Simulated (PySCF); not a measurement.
All of these have the formula C4H9FGe. Computed with PySCF 2.14.0, density-fitted response routines, TDDFT B3LYP/def2-SVPD, vertical, gas phase, core orbitals frozen in the response. Geometries: PBE0-D3(BJ)/def2-SVP; one conformer of each isolated species. Triplets are in the Tamm–Dancoff approximation. Relativistic effects are left out although some hold elements past zinc.

A. `F[C@H]1C[CH2][GeH2][CH2]1`
B. `[CH3][Ge@H]1[CH2][C@@H](F)[CH2]1`
C. `C=[C](C)[Ge@@H]([CH3])[F]`

Lowest singlet levels (six at most, fewer where fewer were computed) with oscillator strengths:

1. 175 nm (f 0.001); 166 nm (f 0.044); 162 nm (f 0.095); 159 nm (f 0.009); 156 nm (f 0.121); 154 nm (f 0.031); T1 6.85 eV
2. 190 nm (f 0.005); 188 nm (f 0.007); 183 nm (f 0.129); 178 nm (f 0.217); 169 nm (f 0.013); 168 nm (f 0.025); T1 4.29 eV
3. 180 nm (f 0.009); 175 nm (f 0.011); 174 nm (f 0.005); 171 nm (f 0.112); 168 nm (f 0.007); 167 nm (f 0.025)

Question: Which spectrum belongs to which structure?

Answer: 1 = A, 2 = C, 3 = B.
- A: S1 at 7.09 eV, HOMO→LUMO (99%); Löwdin shares by element: HOMO carbon 54% or more, germanium 23% (atoms not listed hold the other 23%); LUMO germanium 27%, hydrogen 15% or more, carbon 9% or more (atoms not listed hold the other 50%); HOMO -7.86 and LUMO 0.13 eV.
- B: S1 at 6.88 eV, HOMO→LUMO (96%); Löwdin shares by element: HOMO carbon 45% or more, germanium 17% (atoms not listed hold the other 38%); LUMO germanium 33%, carbon 22% or more, hydrogen 13% or more (atoms not listed hold the other 32%); HOMO -7.62 and LUMO 0.29 eV; point group Cs.
- C: S1 at 6.53 eV, HOMO-1→LUMO (90%); Löwdin shares by element: HOMO carbon 78% or more, germanium 5% (atoms not listed hold the other 18%); LUMO carbon 64% or more, germanium 8%, hydrogen 6% or more (atoms not listed hold the other 22%); HOMO -7.41 and LUMO -0.46 eV.

Without π bonds the low states are Rydberg-like; a valence basis with one diffuse set may place them up to an eV too high.

Time and hardware: 3 timed runs behind this (TDDFT B3LYP/def2-SVPD; inputs of 15 atoms) needed 55 s to 6.6 min of wall time each, on one thread of Arm Neoverse N1 or Arm Neoverse V2 (where recorded). Some hosts were shared, so the times are rough.
